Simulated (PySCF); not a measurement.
Peak assignment

Mapped SMILES: `[CH3:1][O:2][SiH2:3][O:4][CH2:5][O:6][SiH3:7]`; H(Xn) means a hydrogen on atom n.

PySCF calculation with geometry: GFN2-xTB and NMR shieldings at PBE0/pcSseg-1/GIAO; non-relativistic Hamiltonian, one conformer, one averaged value for each set of equivalent atoms, no solvent model.

References, each an isolated molecule treated in the same way: 13C (σ = 186.93 ppm), 1H (σ = 31.72 ppm) vs TMS.

Question: Assign these signals to the numbered atoms. 13C{1H} NMR (computed): δ 84.2, 50.4.

Answer: 
| δ (ppm) | atoms | environment | reason |
| --- | --- | --- | --- |
| 84.2 | C5 | sp3 carbon bearing two oxygens | 2 electronegative neighbours deshield it |
| 50.4 | C1 | methyl carbon bonded to O | pulled downfield by the heteroatom |

Question: Assign these signals to the numbered atoms. 1H NMR (400 MHz, computed): δ 5.36 (s, 2H), 4.93 (s, 2H), 4.89 (s, 3H), 3.86 (s, 3H).

Answer: 
| δ (ppm) | atoms | environment | reason |
| --- | --- | --- | --- |
| 5.36 | H(C5) | hydrogen on an sp3 carbon bearing two oxygens | its carbon carries O, an electronegative neighbour |
| 4.93 | H(Si3) | hydrogen on a silicon bonded to 2 O | – |
| 4.89 | H(Si7) | hydrogen on a silicon bonded to O | – |
| 3.86 | H(C1) | hydrogen on a methyl carbon bonded to O | its carbon carries O, an electronegative neighbour |

H(Si3) and H(Si7) lie closer than the usual error of such a calculation, so a measured spectrum could show them in the other order.

Shifts are as computed. Against solution values, carbons near 30 ppm lie about +3 ppm off and those near 130 ppm about +5 ppm. Of 1211 compounds with measured shifts, 218 miss one by over three times the rms of a fit or turn the order of signals round; such compounds aren't used in these exercises. Multiplicities follow the n + 1 count of equivalent neighbours, as no J values were calculated; m marks all less simple cases, F and P coupling included.

Run time: the PBE0/pcSseg-1 NMR shielding run behind this (17 atoms in its input) took 63 s (wall time) on one thread of AMD EPYC, with a peak memory of 0.83 GiB. The host was shared with other jobs, which can slow a run.
